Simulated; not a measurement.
A nudged elastic band was laid between two geometries of CH5ClSi2 (9 atoms, charge 0, multiplicity 1).

Level of theory: RKS CAM-B3LYP-D4/def2-SVP.

```yaml
movable_images: 9
climbing_image: yes
spring: 5.0 eV/Å²
optimiser: quadratic models (default)
start_path: through a guess of the saddle point
force_threshold: 0.05 eV/Å
iteration_limit: 60
end_points: relaxed
```

First end point:

```xyz
9
Properties=species:S:1:pos:R:3
Si -0.538 1.035 -0.871
C -0.536 -0.285 0.422
Si 0.772 -1.204 0.977
Cl 2.683 -1.014 0.278
H -1.448 0.688 -2.002
H -1.006 2.339 -0.316
H 0.837 1.219 -1.412
H -1.488 -0.526 0.911
H 0.724 -2.251 2.013
```

Last end point:

```xyz
9
Properties=species:S:1:pos:R:3
Si -0.527 0.985 -0.933
C -0.485 -0.552 0.094
Si 0.746 -1.089 1.121
Cl 2.500 -0.082 1.424
H -1.681 1.856 -0.560
H 0.730 1.759 -0.742
H -0.670 0.665 -2.384
H -1.355 -1.220 0.053
H 0.741 -2.323 1.926
```

(1) Which bonds break or form, and what moves?

(2) Give the energies along the band, and the barrier.

(3) What is the geometry of the highest image?

(4) What are the harmonic wavenumbers there?

Results:

(1) No bond is made or broken. The dihedral H6–Si1–C2–Si3 goes from -120 to 0°. The two ends are copies of one structure, up to a mirror image or an exchange of like atoms.

(2) The run converged. The highest image is number 5 of 0 to 10, 4.6 kJ/mol above the ends, which have the same energy within 2 meV. A vibrational analysis at the climbing image gives one clearly imaginary mode, 101i cm⁻¹: a first-order saddle point.

| image | path coordinate (Å) | energy (kJ/mol) | dihedral H6–Si1–C2–Si3 (°) |
| --- | --- | --- | --- |
| 0 | 0.00 | 0.0 | -120 |
| 1 | 0.40 | 0.4 | -109 |
| 2 | 0.81 | 1.6 | -97 |
| 3 | 1.21 | 3.0 | -85 |
| 4 | 1.61 | 4.1 | -72 |
| 5 | 2.02 | 4.6 | -60 |
| 6 | 2.42 | 4.2 | -48 |
| 7 | 2.82 | 3.0 | -36 |
| 8 | 3.22 | 1.6 | -24 |
| 9 | 3.63 | 0.5 | -12 |
| 10 | 4.03 | 0.0 | 0 |

(3) 
```xyz
9
Properties=species:S:1:pos:R:3:forces:R:3
Si -0.520 0.996 -0.908 0.00 0.00 0.00
C -0.549 -0.461 0.241 0.01 0.00 0.00
Si 0.756 -1.139 1.075 -0.01 0.00 0.00
Cl 2.654 -0.394 0.918 0.00 0.00 0.00
H -1.896 1.242 -1.422 0.00 0.00 0.00
H -0.050 2.238 -0.228 0.00 0.00 0.00
H 0.379 0.772 -2.076 0.00 0.00 0.00
H -1.512 -0.956 0.412 0.00 0.00 0.01
H 0.738 -2.297 1.988 0.00 0.00 0.00
```

(4) 101i, 80, 206, 325, 466, 537, 624, 632, 693, 711, 849, 947, 961, 973, 989, 1204, 2227, 2235, 2247, 2326, 3184 cm⁻¹.

Time of the run: 2.1 min on 2 threads of Arm Neoverse V1, on a shared host, peak memory 0.23 GiB.
